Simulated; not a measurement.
Species: Fr18+. Configuration: [Xe] 4f14 5d1 (the NIST ground configuration). Method: scalar-relativistic Kohn-Sham, PBE, spin-unpolarised, spherical densities, point nucleus; computed with a radial shooting solver on a logarithmic mesh with Libxc functionals.

Normalised radial functions P(r) = r R(r), r in bohr:

| r | 4f | 6s |
|---|---|---|
| 0.001021 | 0.0000 | 0.0782 |
| 0.001351 | 0.0000 | 0.0937 |
| 0.001787 | 0.0000 | 0.1108 |
| 0.002384 | 0.0000 | 0.1294 |
| 0.003154 | 0.0000 | 0.1469 |
| 0.004173 | 0.0000 | 0.1612 |
| 0.005566 | 0.0000 | 0.1683 |
| 0.007364 | 0.0001 | 0.1618 |
| 0.009744 | 0.0002 | 0.1350 |
| 0.013 | 0.0007 | 0.0792 |
| 0.0172 | 0.0019 | -0.0053 |
| 0.02275 | 0.0050 | -0.1111 |
| 0.03035 | 0.0131 | -0.2132 |
| 0.04015 | 0.0325 | -0.2552 |
| 0.05312 | 0.0765 | -0.1835 |
| 0.07085 | 0.1720 | 0.0257 |
| 0.09375 | 0.3476 | 0.2705 |
| 0.124 | 0.6341 | 0.3530 |
| 0.1654 | 1.0328 | 0.0969 |
| 0.2189 | 1.4269 | -0.3397 |
| 0.2896 | 1.6573 | -0.4826 |
| 0.3863 | 1.5694 | -0.0051 |
| 0.5111 | 1.1828 | 0.6220 |
| 0.6763 | 0.6834 | 0.5592 |
| 0.902 | 0.2738 | -0.3607 |
| 1.193 | 0.0713 | -1.0887 |
| 1.579 | 0.0102 | -0.8998 |
| 2.106 | 0.0006 | -0.3120 |
| 2.787 | 0.0000 | -0.0450 |
| 3.687 | 0.0000 | -0.0022 |

4f: eigenvalue -613.88 eV, 0 radial nodes, <r> = 0.390 bohr, 90 % of the charge inside 0.607 bohr. 6s (empty): eigenvalue -300.11 eV, 5 radial nodes at r = 0.0169, 0.0688, 0.176, 0.387, 0.818 bohr, <r> = 1.28 bohr, 90 % of the charge inside 1.76 bohr.

Cost: the calculation behind this took 0.12 s on one thread (processor not recorded).
